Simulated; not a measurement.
Bk, 97 electrons, occupied as [Rn] 5f9.5 7s1.5 (fractional occupations, a model configuration).

Method: scalar-relativistic Kohn-Sham, PBE, spin-unpolarised, spherical densities, finite nucleus; Fermi nuclear charge, rms radius 5.82 fm (estimated from 0.836 A^(1/3) + 0.57 fm); computed with a radial shooting solver on a logarithmic mesh with Libxc functionals.

Energy parts (eV):
| part | energy |
|---|---|
| total | -872073.18 |
| kinetic | 1048745.26 |
| electron-nucleus | -2229157.62 |
| Hartree | 322487.96 |
| exchange-correlation | -14148.79 |

Orbitals (lengths in bohr, moments of r in powers of bohr):
orbital  occ.  eigenvalue (eV)   <1/r>
1s          2        -132055.9   135.3
2s          2        -25204.52   31.93
2p          6        -20538.12   25.86
3s          2        -6468.841   11.71
3p          6        -5189.083   10.02
3d         10        -4165.401   9.236
4s          2        -1695.816   5.128
4p          6        -1278.526   4.448
4d         10        -888.9435   4.016
4f         14        -487.5025   3.677
5s          2        -382.1359   2.354
5p          6        -249.8467   2.013
5d         10        -118.9316   1.684
6s          2         -52.2613  0.9911
6p          6         -22.1151  0.7580
7s        1.5          -3.4552  0.3000
5f        9.5          -1.5186   1.071

The highest occupied level is 5f at -1.519 eV. The density falls to 0.001 e/bohr^3 at r = 4.98 bohr. Summed over all electrons, <r^2> = 89.91 bohr^2, which gives a Langevin (diamagnetic) susceptibility term of -71.2 x 10^-6 cm^3/mol.

Time and hardware: the run behind this took 0.31 s (wall time) on one thread (processor not recorded).
